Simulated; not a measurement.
Species: Ne. Configuration: [He] 2p6 3s2 (not the ground configuration).

All-electron calculation, non-relativistic Kohn-Sham, LDA (Slater exchange, Perdew-Wang correlation), spin-unpolarised, spherical densities, point nucleus. Program: a radial shooting solver on a logarithmic mesh with Libxc functionals.

Energy parts (hartree):
total: -124.90155
kinetic: 124.45317
electron-nucleus: -295.77318
Hartree: 57.13714
exchange-correlation: -10.71867

Orbitals (lengths in bohr, moments of r in powers of bohr; r(90%) holds 90 % of the orbital's charge):
orbital  occ.  eigenvalue (hartree)   <1/r>     <r>    <r^2>  r(90%)
1s          2             -31.42268   9.570  0.1588  0.03399   0.284
2p          6              -1.33692   1.609  0.8314   0.8814    1.41
3s          2              -0.16047  0.3903   3.445    13.85    5.29

The highest occupied level is 3s at -4.367 eV. Virial ratio -V/T = 2.00360.

The run behind this took 0.03 s on one thread (processor not recorded).
